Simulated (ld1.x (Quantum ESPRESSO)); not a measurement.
hydrogen (H): TM pseudisation with PBE, non-relativistic reference atom.

ld1.x (Quantum ESPRESSO) 7.5 input, shortened:

```
&input
   title='H', zed=1., rel=0, dft='PBE', iswitch=3,
   config='1s1 2p-2'
 /
 &inputp
   pseudotype=2, tm=.true., lloc=0,
   nlcc=.false.
 /
2
2P  2  1  -2.00  -0.05  0.80  0.80  0.0
1S  1  0   1.00   0.00  1.05  1.05  0.0
 &test
   configts(1)='1s1'
 /
```

All-electron outer shells of the reference configuration (PBE, non-relativistic, ld1.x):

```csv
shell,level (eV),outermost node (bohr),outermost maximum (bohr)
1s,-6.49,–,1.03
```

(1) Estimate the cutoffs (Ry, on a coarse ladder) from which the occupation-weighted sum of valence levels, in a spherical-Bessel basis at the reference potential, stays within 10 and 1 mRy of its value at 400 Ry.

(2) What does a ghost test show?

## Answers

(1) 25 Ry and 45 Ry.

(2) No extra level below or beside the all-electron valence levels (p, s, d, f tested).

Timing: the calculation behind this took 0.28 s of wall time on one thread (processor not recorded).
